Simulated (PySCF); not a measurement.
Be(Me) (CH3Be), SMILES [Be+][CH3], charge +1. Atoms are numbered in the order given.

```xyz
5

Be     0.0000     0.0000    -1.2282
C      0.0000     0.0000     0.4255
H      0.8944     0.5164     0.7866
H      0.0000    -1.0328     0.7866
H     -0.8944     0.5164     0.7866
```
Charge +1, spin multiplicity 1.

The structure is a stationary point at B3LYP-D3(BJ)/def2-TZVPD. The multiplicity is an assumed one; other spin states were not compared. The isomer is the one that the SMILES or the coordinates give; other isomers of the formula were not compared.

Calculation: HF/def2-TZVPD (PySCF).

Mulliken values depend strongly on the basis, most of all with diffuse functions as here. ESP charges are fitted to the potential on shells at 1.4 to 2.0 van der Waals radii. Atomic charges (e):

```tsv
atom	Mulliken	ESP fit	IAO	meta-Löwdin
Be1	0.69	1.47	___	1.39
C2	-0.08	-2.03	___	-0.86
H3	0.13	0.52	___	0.16
H4	0.13	0.52	___	0.16
H5	0.13	0.52	___	0.16
```

Complete the blanks. (Estimate from the structure and the level; the computed values follow.)


- Be1, IAO: 1.49
- C2, IAO: -1.04
- H3, IAO: 0.19
- H4, IAO: 0.19
- H5, IAO: 0.19
